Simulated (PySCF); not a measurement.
Two species compared at the same levels of theory.

First species: C6H7NO.
Bonds: C1–N2 (double), N2–C3, C3–C4 (double), C4–O5, O5–C6, C6–C7 (double), C7–C8, C3–C8. Hydrogens: H9, H10 on C1; H11 on C4; H12 on C6; H13 on C7; H14, H15 on C8.

Second species: C6H7NO.
SMILES: `c1c(con1)C1CC1`

Levels: PBE0/def2-SVPD for dipole moment, HOMO energy, LUMO energy, HOMO–LUMO gap, static isotropic polarisability and electronic spatial extent ⟨r²⟩ about the centre of nuclear charge; TDDFT PBE0/def2-SVPD for lowest singlet excitation; TDA PBE0/def2-SVPD for lowest triplet excitation (Tamm–Dancoff); GFN2-xTB for rotational constant A and rotational constant C. Geometries: GFN2-xTB. Each species is one conformer at its optimised geometry, gas phase, non-relativistic unless stated; the electronic structure was computed with PySCF and density fitting.

The conformers computed, where there is a choice (atom-mapped SMILES and torsion angles):
- `[CH2:1]=[N:2][C:3]1=[CH:4][O:5][CH:6]=[CH:7][CH2:8]1`: C1–N2–C3–C4 42°
- `[cH:1]1[n:2][o:3][cH:4][c:5]1[CH:6]1[CH2:7][CH2:8]1`: C4–C5–C6–C7 -33°

(1) Which has the higher rotational constant A?

(2) Which has the higher S1 energy?

(3) Which has the higher T1 energy?

(4) Which of the two has the higher LUMO energy, and by how much?

(5) Which has the higher dipole moment?

(6) Which has the higher HOMO–LUMO gap?

(7) Which of the two has the higher HOMO energy, and by how much?

(8) Which of the two has the higher ⟨r²⟩, and by how much?

Answers

(1) The second: 6.160 GHz against 4.901 GHz, a difference of 1.259 GHz.

(2) The second: 5.89 eV against 3.86 eV, a difference of 2.03 eV.

(3) The second: 4.00 eV against 2.81 eV, a difference of 1.19 eV.

(4) The second: -0.49 eV against -1.12 eV, a difference of 0.63 eV.

(5) The second: 3.65 D against 0.79 D, a difference of 2.86 D.

(6) The second: 6.62 eV against 4.88 eV, a difference of 1.74 eV.

(7) The first: -6.00 eV against -7.11 eV, a difference of 1.11 eV.

(8) The second: 963 bohr² against 941 bohr², a difference of 22 bohr².

On the first: The vertical singlet–triplet gap S1 − T1 is 1.05 eV (TDDFT singlet less Tamm–Dancoff triplet; S1: HOMO→LUMO, weight 0.93; T1: HOMO→LUMO, weight 0.87). A dipole of 0.79 D is allowed in C1, and pure rotational transitions are dipole-allowed.

On the second: The vertical singlet–triplet gap S1 − T1 is 1.89 eV (TDDFT singlet less Tamm–Dancoff triplet; S1: HOMO→LUMO, weight 0.94; T1: HOMO→LUMO, weight 0.87). The polarisability is 10.92 Å³ as a volume (1 au = 0.148185 Å³), or 1.27 au for each of the 58 electrons.

Cost: of two timed runs behind this (TDDFT PBE0/def2-SVPD; inputs of 15 atoms), the shorter took 31 s of wall time and the longer 39 s, on one thread of Arm Neoverse V1 or Intel Xeon Platinum 8375C. The hosts were shared, so the times are rough.
